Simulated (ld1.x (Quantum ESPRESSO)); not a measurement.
Scattering properties, TM potential for fermium (Fm)

ld1.x (Quantum ESPRESSO) 7.5 input, shortened:

```
&input
   title='Fm', zed=100., rel=1, dft='PBE', iswitch=3,
   config='[Rn] 5f12 6d0 7s2 7p0'
 /
 &inputp
   pseudotype=2, tm=.true., lloc=0,
   nlcc=.true., rcore=1.10
 /
4
6P  2  1   6.00   0.00  3.32  3.32  0.0
6D  3  2   0.00   0.00  2.65  2.65  0.0
5F  4  3  12.00   0.00  1.40  1.40  0.0
6S  1  0   2.00   0.00  1.40  1.40  0.0
 &test
   configts(1)='5f12 6s2 6p6 6d0 7s2 7p0'
 /
```

Occupied shells without a wave of their own: 7s. They enter only through the test configuration that unscreens the potential, and ld1.x also counts them in the model core charge.

The phase is arctan(r·u′/u) with u = r·R(r), unwrapped; energies in Ry, scanned from -6 to 5 Ry. A pole is an energy at which the radial function vanishes at the test radius. The pseudo phase is shifted by a multiple of π to meet the all-electron one at the reference energy, and phase errors are pseudo minus all-electron; the curves can meet again beyond the range given. Levels narrower than the energy grid can be missing from the lists of poles. n/a: not evaluated, since a narrow level or a reset projector energy made the automatic matching unsafe.

```
channel  radius (bohr)  reference energy (Ry)  poles, all-electron  poles, pseudo  unbroken range about the reference energy with phases within 0.05 rad  phase error 1 Ry above the reference energy (rad)
      s           3.58                  -4.41                 0.75           0.71                                                                    n/a                                                n/a
      p           3.58                  -1.83          -1.79, 2.04    -1.79, 1.89                                                              below 0.1                                             -0.002
      d           3.58                  -0.04           0.47, 4.06     0.47, 3.88                                                              below 1.7                                             -0.003
      f           3.58                  -0.37          -0.35, 2.63    -0.35, 2.65                                                              below 4.1                                             +0.001
```

ld1.x takes every shell without a wave as core, so the model core holds the 7s electrons as well and exchange and correlation see them twice. This cancels in the reference configuration, but the file is broken for other ones, and its errors say nothing about a proper core correction.

Phases in the s channel:

```
E (Ry)  all-electron  pseudo
 -6.00         1.451   1.451
 -5.74         1.448   1.448
 -5.48         1.444   1.444
 -5.22         1.441   1.441
 -4.96         1.437   1.437
 -4.70         1.431   1.431
 -4.44         1.406   1.406
 -4.18        -1.716  -1.716
 -3.92        -1.722  -1.722
 -3.66        -1.729  -1.729
 -3.40        -1.737  -1.737
 -3.14        -1.745  -1.745
 -2.88        -1.755  -1.755
 -2.62        -1.767  -1.767
 -2.36        -1.782  -1.782
 -2.10        -1.800  -1.800
 -1.84        -1.823  -1.823
 -1.58        -1.855  -1.855
 -1.32        -1.902  -1.903
 -1.06        -1.980  -1.981
 -0.80        -2.131  -2.136
 -0.54        -2.532  -2.556
 -0.28        -3.614  -3.668
 -0.02        -4.308  -4.332
  0.24        -4.539  -4.552
  0.50        -4.647  -4.657
  0.76        -4.714  -4.723
  1.02        -4.764  -4.774
  1.28        -4.808  -4.819
  1.54        -4.853  -4.868
  1.80        -4.906  -4.928
  2.06        -4.978  -5.015
  2.32        -5.096  -5.170
  2.58        -5.339  -5.541
  2.84        -5.989  -6.486
  3.10        -6.969  -7.236
  3.36        -7.397  -7.505
  3.62        -7.570  -7.627
  3.88        -7.659  -7.697
  4.14        -7.714  -7.742
  4.40        -7.753  -7.775
  4.66        -7.782  -7.801
  4.92        -7.804  -7.823
```

The run behind this took 2.6 s of wall time on one thread (processor not recorded).
